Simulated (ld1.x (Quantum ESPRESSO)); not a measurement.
## LDA (PZ) PAW dataset for curium, scalar-relativistic all-electron reference.

| Property | Result |
| --- | --- |
| Element | Cm |
| Generator | ld1.x (Quantum ESPRESSO) 7.5 |
| Type | PAW |
| Functional | LDA (PZ) |
| Relativity | scalar-relativistic |
| Frozen core | [Xe] 4f14 5d10 |
| Valence charge | 18 |
| Reference configuration | 5f6.5 6s2 6p6 6d1.5 7s2 7p0 |
| Partial waves | 6s (bound): rcut 2.10, rcutus 2.45 bohr; 7s (bound): rcut 2.10, rcutus 2.45 bohr; 6p (bound): rcut 2.15, rcutus 2.30 bohr; 7p (bound, empty): rcut 2.15, rcutus 2.30 bohr; 6d (bound): rcut 2.90, rcutus 3.80 bohr; 6d channel at 0.15 Ry: rcut 2.90, rcutus 3.80 bohr; 5f (bound): rcut 1.20, rcutus 1.70 bohr; 5f channel at 1.7 Ry: rcut 1.20, rcutus 1.70 bohr |
| Local potential | all-electron potential smoothed inside 1.75 bohr (lloc = -1) |
| Core correction | Bessel-smoothed model core inside 1.25 bohr |
| Augmentation charge | PSQ, inside the norm-conserving radii |

Problem. Does the generator finish with these settings?

Solution. No. ld1.x (Quantum ESPRESSO) 7.5 stopped with "compute_chi: n is too large": near the origin the numerical χ = (ε − T − V_loc)φ did not join its small-r series within 0.05 bohr.

The run behind this lasted 1.2 s of wall time on one thread (processor not recorded).
